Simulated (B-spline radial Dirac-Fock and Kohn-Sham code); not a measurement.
## Rn⁵⁹⁺: scattering cross sections and density moments

System: the Rn⁵⁹⁺ ion, [Ar] 3d9.

Method: configuration-average Dirac-Fock orbitals. Computed with a B-spline atomic structure program.

```
Sum of ⟨r⟩                          : 3.070 bohr
Sum of ⟨r²⟩                         : 0.4870 bohr²
Sum of ⟨1/r⟩                        : 561.39 per bohr
Langevin diamagnetic susceptibility : -0.386 × 10⁻⁶ cm³/mol
Lamb shielding (α²/3)Σ⟨1/r⟩         : 9965 ppm
```

Coherent scattering is the Thomson cross section weighted by f₀², without anomalous dispersion; incoherent scattering is Klein-Nishina weighted by S. The Lamb formula is the non-relativistic shielding expression. Electron correlation is left out. A dash stands where the photon energy is too low for the impulse approximation behind that column.

```tsv
hν (keV)	coherent (b)	incoherent (b)	incoherent per electron (b)
8.0478	459.0	–	–
10	445.9	–	–
20	355.8	–	–
30	262.9	–	–
50	144.9	5.816	0.215
100	54.25	8.290	0.307
500	3.321	7.258	0.269
1000	0.8859	5.534	0.205
```

Incoherent scattering overtakes coherent scattering between 100 and 500 keV.
